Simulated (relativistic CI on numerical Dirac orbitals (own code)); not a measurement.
Forbidden lines of Mc XLII

Computed by Dirac-Coulomb-Breit CI, KLI orbitals optimised for each configuration, model QED, unscaled Slater integrals (own radial code, finite nucleus).

CI space (outside the closed core [Kr] 4d10 4f14): 5s2 5p6 5d6, 5s2 5p6 5d5 5f, 5s2 5p5 5d7, 5s2 5p4 5d8, 5s2 5p6 5d5 5g, 5s2 5p6 5d5 6s, 5s 5p6 5d7, 5s2 5p6 5d4 5f 6s, 5s2 5p6 5d5 6p, 5s2 5p6 5d4 6s2, 5p6 5d8, 5s2 5p6 5d5 6d, 5s2 5p6 5d5 7s, 5s 5p6 5d5 6s2, 5s 5p6 5d6 6s, 5p6 5d7 6s. Levels of other configurations are missing.

| λ vac (Å) | Lower | Upper | Type | A (s⁻¹) | log gf |
| --- | --- | --- | --- | --- | --- |
| 251.81 | 5s2 5p6 5d6 3F_4 [1] | 5s2 5p6 5d6 3D_3 [10] | M1 | 2.46e+05 | -4.79 |
| 252.54 | 5s2 5p6 5d6 3G_5 [7] | 5s2 5p6 5d6 1G_4 [24] | M1 | 5.16e+05 | -4.35 |
| 258.04 | 5s2 5p6 5d6 5D_3 [4] | 5s2 5p6 5d6 5D_3 [19] | M1 | 6.39e+05 | -4.35 |
| 260.36 | 5s2 5p6 5d6 5D_4 [5] | 5s2 5p6 5d6 5D_3 [19] | M1 | 5.33e+05 | -4.42 |
| 262.36 | 5s2 5p6 5d6 3G_5 [7] | 5s2 5p6 5d6 1I_6 [21] | M1 | 1.67e+05 | -4.65 |
| 263.68 | 5s2 5p6 5d6 5D_4 [5] | 5s2 5p6 5d6 3H_4 [18] | M1 | 1.29e+06 | -3.92 |
| 264.77 | 5s2 5p6 5d6 3H_6 [8] | 5s2 5p6 5d6 1I_6 [21] | M1 | 3.87e+05 | -4.28 |
| 265.73 | 5s2 5p6 5d6 3F_4 [1] | 5s2 5p6 5d6 3G_5 [7] | M1 | 2.03e+05 | -4.63 |
| 269.01 | 5s2 5p6 5d6 3P_2 [2] | 5s2 5p6 5d6 3F_2 [9] | M1 | 5.84e+05 | -4.50 |
| 271.48 | 5s2 5p6 5d6 3G_5 [7] | 5s2 5p6 5d6 3H_5 [20] | M1 | 2.59e+05 | -4.50 |
| 274.06 | 5s2 5p6 5d6 3H_6 [8] | 5s2 5p6 5d6 3H_5 [20] | M1 | 5.06e+05 | -4.20 |
| 275.54 | 5s2 5p6 5d6 3D_3 [10] | 5s2 5p6 5d6 3F_3 [23] | M1 | 4.23e+05 | -4.47 |
| 275.63 | 5s2 5p6 5d6 5D_3 [4] | 5s2 5p6 5d6 5D_2 [16] | M1 | 1.53e+06 | -4.06 |
| 280.53 | 5s2 5p6 5d6 5D_1 [6] | 5s2 5p6 5d6 5D_0 [17] | M1 | 2.27e+06 | -4.57 |
| 282.87 | 5s2 5p6 5d6 3G_5 [7] | 5s2 5p6 5d6 3H_4 [18] | M1 | 2.29e+05 | -4.61 |
| 285.13 | 5s2 5p6 5d6 5D_1 [6] | 5s2 5p6 5d6 5D_2 [16] | M1 | 4.99e+05 | -4.52 |
| 285.22 | 5s2 5p6 5d6 3F_4 [1] | 5s2 5p6 5d6 5D_4 [5] | M1 | 9.13e+05 | -4.00 |
| 288.06 | 5s2 5p6 5d6 3F_4 [1] | 5s2 5p6 5d6 5D_3 [4] | M1 | 7.60e+05 | -4.18 |
| 294.56 | 5s2 5p6 5d6 3P_2 [2] | 5s2 5p6 5d6 5D_1 [6] | M1 | 1.04e+06 | -4.39 |
| 305.44 | 5s2 5p6 5d6 3P_2 [2] | 5s2 5p6 5d6 5D_3 [4] | M1 | 2.82e+05 | -4.56 |

Terms are leading LS components. Brackets give the number of a level in order of energy, since labels repeat. The list gives strong lines, with weight on those to low levels, among the lowest 200 of 2842 levels, so that lines to higher ones, which can be the strongest, are missing. Levels whose partners in the same complex of configurations lie outside the list can be far off, and so can their lines. Rates are taken at the computed energies, electric ones in the length gauge.

At this charge energies of transitions that change n are usually good to better than 1 %, and those within a shell (Δn = 0) to a few per cent.

LS names give the leading component of a level, which can be under half, so a name can repeat, a term be missing and a line seem to break the LS rules.

Cost: the calculation behind this took 1.8 s of wall time on one thread (processor not recorded).
